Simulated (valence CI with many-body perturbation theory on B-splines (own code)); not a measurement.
## Es68+: calculated level list

Calculated by valence CI with perturbative core correlation (CI+MBPT): three valence electrons over a frozen Dirac-Fock core [Ar] 3d10, radial functions for each j: 11 s, 11 p, 9 d, 7 f, 5 g, 2 h, 1 i, with the one-electron correlation potential Σ1, the two-electron term Σ2, the three-electron term Σ3, Breit, model QED; selected CI, second order for the rest (own B-spline code, finite nucleus).

The last digits are not significant, and no measured levels were compared; by estimate large intervals hold to a few tenths of a per cent, small ones and those within an open d or f shell to about a per cent.

Levels 1 to 45 of 71, with energies above the lowest level, (4s^2 4p1/2) J=1/2. "Leading %" is the weight of the configuration and term that name the level; weights of strongly mixed levels are sums over their largest components and can fall short. In the jj column 3d3/2^4 stands for four electrons in 3d with j = 3/2.

| No. | Configuration | Term | J | E (Ry) | Leading % | Second component | g | Leading jj |
| --- | --- | --- | --- | --- | --- | --- | --- | --- |
| 1 | 4s²4p | ²P° | 1/2 | 0.00 | 100 |  | 0.650 | 4s^2 4p1/2 (100 %) |
| 2 | 4s4p² | ⁴P | 1/2 | 12.48 | 49 | 32 % 4s4p² ²S | 2.053 | 4s 4p1/2^2 (100 %) |
| 3 | 4s²4p | ²P° | 3/2 | 34.80 | 99 |  | 1.323 | 4s^2 4p3/2 (99 %) |
| 4 | 4s4p² | ⁴P | 3/2 | 45.66 | 88 | 9 % 4s4p² ²D | 1.623 | 4s 4p1/2 4p3/2 (100 %) |
| 5 | 4s4p² | ²D | 5/2 | 46.65 | 64 | 36 % 4s4p² ⁴P | 1.330 | 4s 4p1/2 4p3/2 (99 %) |
| 6 | 4s4p² | ²D | 3/2 | 47.92 | 56 | 37 % 4s4p² ²P | 1.009 | 4s 4p1/2 4p3/2 (95 %) |
| 7 | 4s4p² | ²P | 1/2 | 48.12 | 68 | 31 % 4s4p² ⁴P | 1.293 | 4s 4p1/2 4p3/2 (100 %) |
| 8 | 4s²4d | ²D | 3/2 | 53.60 | 95 |  | 0.800 | 4s^2 4d3/2 (95 %) |
| 9 | 4s²4d | ²D | 5/2 | 60.29 | 99 |  | 1.193 | 4s^2 4d5/2 (99 %) |
| 10 | 4p³ | ²P° | 3/2 | 60.32 | 46 | 26 % 4p³ ²D° | 1.310 | 4p1/2^2 4p3/2 (94 %) |
| 11 | 4s4p4d | ⁴F° | 3/2 | 63.51 | 76 | 18 % 4s4p4d ²D° | 0.512 | 4s 4p1/2 4d3/2 (98 %) |
| 12 | 4s4p4d | ⁴F° | 5/2 | 64.46 | 40 | 34 % 4s4p4d ²F° | 1.015 | 4s 4p1/2 4d3/2 (99 %) |
| 13 | 4s4p4d | ⁴D° | 1/2 | 65.90 | 54 | 40 % 4s4p4d ²P° | 0.420 | 4s 4p1/2 4d3/2 (100 %) |
| 14 | 4s4p4d | ²P° | 3/2 | 66.19 | 31 | 29 % 4s4p4d ⁴D° | 1.245 | 4s 4p1/2 4d3/2 (96 %) |
| 15 | 4s4p4d | ⁴P° | 5/2 | 71.29 | 39 | 31 % 4s4p4d ⁴D° | 1.357 | 4s 4p1/2 4d5/2 (100 %) |
| 16 | 4s4p4d | ²F° | 7/2 | 72.06 | 39 | 38 % 4s4p4d ⁴F° | 1.232 | 4s 4p1/2 4d5/2 (98 %) |
| 17 | 4s4p4d | ²F° | 5/2 | 72.71 | 51 | 23 % 4s4p4d ²D° | 1.032 | 4s 4p1/2 4d5/2 (99 %) |
| 18 | 4s4p4d | ²P° | 3/2 | 72.88 | 39 | 33 % 4s4p4d ²D° | 1.115 | 4s 4p1/2 4d5/2 (97 %) |
| 19 | 4p²4d | ²D | 3/2 | 77.81 | 43 | 33 % 4p²4d ⁴F | 0.782 | 4p1/2^2 4d3/2 (99 %) |
| 20 | 4s²4f | ²F° | 5/2 | 79.32 | 99 |  | 0.848 | 4s^2 4f5/2 (99 %) |
| 21 | 4s4p² | ⁴P | 5/2 | 80.99 | 64 | 36 % 4s4p² ²D | 1.444 | 4s 4p3/2^2 (99 %) |
| 22 | 4s²4f | ²F° | 7/2 | 81.53 | 98 |  | 1.136 | 4s^2 4f7/2 (98 %) |
| 23 | 4s4p² | ²S | 1/2 | 82.86 | 67 | 20 % 4s4p² ⁴P | 1.954 | 4s 4p3/2^2 (100 %) |
| 24 | 4s4p² | ²P | 3/2 | 83.20 | 58 | 31 % 4s4p² ²D | 1.191 | 4s 4p3/2^2 (99 %) |
| 25 | 4p²4d | ²D | 5/2 | 85.43 | 35 | 18 % 4p²4d ⁴D | 1.188 | 4p1/2^2 4d5/2 (97 %) |
| 26 | 4s4p4f | ⁴G | 5/2 | 90.22 | 66 | 12 % 4s4p4f ⁴F | 0.702 | 4s 4p1/2 4f5/2 (99 %) |
| 27 | 4s4p4f | ⁴G | 7/2 | 91.02 | 39 | 27 % 4s4p4f ²G | 0.993 | 4s 4p1/2 4f5/2 (98 %) |
| 28 | 4s4p4f | ²D | 5/2 | 91.53 | 29 | 24 % 4s4p4f ²F | 1.060 | 4s 4p1/2 4f5/2 (98 %) |
| 29 | 4s4p4f | ⁴F | 3/2 | 91.58 | 48 | 40 % 4s4p4f ²D | 0.647 | 4s 4p1/2 4f5/2 (99 %) |
| 30 | 4s4p4f | ⁴D | 7/2 | 92.60 | 38 | 27 % 4s4p4f ⁴F | 1.220 | 4s 4p1/2 4f7/2 (99 %) |
| 31 | 4s4p4f | ²G | 9/2 | 93.42 | 40 | 33 % 4s4p4f ⁴G | 1.180 | 4s 4p1/2 4f7/2 (100 %) |
| 32 | 4s4p4f | ²G | 7/2 | 93.69 | 44 | 26 % 4s4p4f ²F | 1.053 | 4s 4p1/2 4f7/2 (99 %) |
| 33 | 4s4p4f | ²D | 5/2 | 93.86 | 42 | 30 % 4s4p4f ²F | 1.063 | 4s 4p1/2 4f7/2 (96 %) |
| 34 | 4p³ | ⁴S° | 3/2 | 94.63 | 54 | 44 % 4p³ ²D° | 1.446 | 4p1/2 4p3/2^2 (98 %) |
| 35 | 4p³ | ²D° | 5/2 | 94.77 | 92 |  | 1.181 | 4p1/2 4p3/2^2 (92 %) |
| 36 | 4p³ | ²P° | 1/2 | 95.68 | 94 | 5 % 4s4p4d ²P° | 0.655 | 4p1/2 4p3/2^2 (94 %) |
| 37 | 4s4p4d | ⁴D° | 3/2 | 99.25 | 44 | 34 % 4s4p4d ⁴P° | 1.277 | 4s 4p3/2 4d3/2 (99 %) |
| 38 | 4s4p4d | ⁴P° | 1/2 | 99.28 | 83 | 15 % 4s4p4d ⁴D° | 2.219 | 4s 4p3/2 4d3/2 (99 %) |
| 39 | 4s4p4d | ⁴D° | 5/2 | 99.32 | 44 | 24 % 4s4p4d ⁴F° | 1.226 | 4s 4p3/2 4d3/2 (95 %) |
| 40 | 4s4p4d | ⁴F° | 7/2 | 99.75 | 43 | 42 % 4s4p4d ²F° | 1.215 | 4s 4p3/2 4d3/2 (97 %) |
| 41 | 4s4p4d | ²D° | 3/2 | 101.10 | 60 | 18 % 4s4p4d ⁴P° | 0.980 | 4s 4p3/2 4d3/2 (96 %) |
| 42 | 4s4p4d | ²F° | 5/2 | 101.62 | 64 | 16 % 4s4p4d ²D° | 0.953 | 4s 4p3/2 4d3/2 (96 %) |
| 43 | 4s4p4d | ²P° | 1/2 | 101.75 | 69 | 23 % 4s4p4d ⁴D° | 0.582 | 4s 4p3/2 4d3/2 (95 %) |
| 44 | 4p²4f | ²F° | 5/2 | 104.35 | 41 | 30 % 4p²4f ⁴G° | 0.845 | 4p1/2^2 4f5/2 (99 %) |
| 45 | 4s4p4d | ⁴F° | 9/2 | 104.94 | 100 |  | 1.323 | 4s 4p3/2 4d5/2 (100 %) |

The ionisation energy to 4s² ¹S0 of the next ion comes out as 5354 eV (NIST: 5350 ± 50 eV (theoretical)). All 71 levels together are meant to be complete up to 122.59 Ry.

The calculation behind this took 2.1 min of wall time on one thread of Arm Neoverse V1. The host was shared with other jobs.
